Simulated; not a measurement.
B3LYP has the VWN-RPA correlation part, as in Gaussian. 

Cartesian coordinates (Å):
```xyz
19

B     -0.0018    -0.0001     0.0016
B      1.6170     0.0010     0.0022
B      0.4943     1.5799     0.0016
B     -1.3269     0.9585     0.0009
B     -1.3270    -0.9579    -0.0015
B      0.4969    -1.5795    -0.0013
B      3.2897    -0.0013     0.0036
B      2.7588     1.4406     0.0034
B      1.8353     2.7206     0.0025
B      0.4392     3.2880     0.0015
B     -1.0514     2.7996     0.0011
B     -2.4832     2.1764     0.0011
B     -3.1143     0.7951     0.0001
B     -3.1149    -0.7929    -0.0020
B     -2.4841    -2.1744    -0.0043
B     -1.0534    -2.7994    -0.0048
B      0.4369    -3.2882    -0.0047
B      1.8340    -2.7238    -0.0020
B      2.7549    -1.4423     0.0011
```
Charge -1, spin multiplicity 1.

**Question.** Give the HOMO, total energy and vertical detachment energy (Delta-SCF) at the level the program with B3LYP-D3(BJ)/def2-SVPD // PBE0-D3(BJ)/def2-SVP.

**Answer.** 
| Property | Result |
|---|---|
| HOMO | -2.96 eV |
| total energy | -12836.76 eV |
| vertical detachment energy (Delta-SCF) | 4.35 eV |
